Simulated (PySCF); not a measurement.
# Distorted geometries of [OsO3(CH3)]+

[OsO3(CH3)]+ (singlet). PySCF 2.14.0, RKS r2SCAN, Os def2-SVP with ECP60, O def2-SVP, C def2-SVP, H def2-SVP; non-relativistic Hamiltonian with scalar-relativistic core potentials where named; density fitting; no spin-orbit coupling. Relaxed geometry:

```xyz
8

Os    0.0000    0.0044   -0.2697
O     1.4042    0.2181   -1.1774
O     0.0000    0.9027    1.1568
O    -1.4042    0.2181   -1.1774
C     0.0000   -1.9423    0.2987
H     0.0000   -2.5510   -0.6250
H     0.9157   -2.1076    0.8970
H    -0.9157   -2.1076    0.8970
```

Problem. Order these distorted geometries by energy above the relaxed one, lowest first.
A.
```xyz
8

Os   -0.0356   -0.1533   -0.2905
O     1.4062    0.0825   -1.1858
O     0.0710    0.8242    1.2022
O    -1.5842    0.4729   -1.0397
C     0.0676   -1.6661    0.2058
H     0.0009   -2.6646   -0.5872
H     0.9554   -2.1505    0.7924
H    -0.8812   -2.1103    0.9026
```
B.
```xyz
8

Os    0.0241   -0.0277   -0.2751
O     1.4331    0.2046   -1.1453
O     0.0250    0.9011    1.1556
O    -1.4312    0.2401   -1.1618
C    -0.0367   -1.8790    0.2803
H    -0.0234   -2.5411   -0.6325
H     0.8870   -2.1429    0.9052
H    -0.8778   -2.1201    0.8735
```
C.
```xyz
8

Os   -0.0674    0.1281   -0.1729
O     1.5246    0.0803   -1.3406
O    -0.2073    0.9300    1.1238
O    -1.4250    0.1108   -1.2661
C     0.1755   -1.6160    0.4767
H    -0.0666   -2.8072   -0.7135
H     0.9483   -2.3390    0.8954
H    -0.8820   -1.8522    0.9972
```

Solution. B (0.25 eV), A (5.00 eV), C (5.70 eV).

Problem. Which forces (eV/Å) act in the one that lies 5.70 eV up?

Solution. 
```
Os    6.05  -7.15 -18.74
O    -5.11   1.15   4.45
O    -1.16   7.98  11.25
O     1.11   0.27   1.96
C    -3.33  -7.24  -0.61
H     0.51   3.08   2.18
H    -0.01   1.52  -0.03
H     1.93   0.38  -0.47
```
Forces carry noise of the integration grid, about 0.01 to 0.03 eV/Å.

No frequency check is given that shows the relaxed geometry to be a minimum.

Cost: 4 timed runs behind this (inputs of 8 atoms) needed 4.9 s to 7.6 min of wall time each, on 2 threads of Arm Neoverse V2. The hosts were shared, so the times are rough.
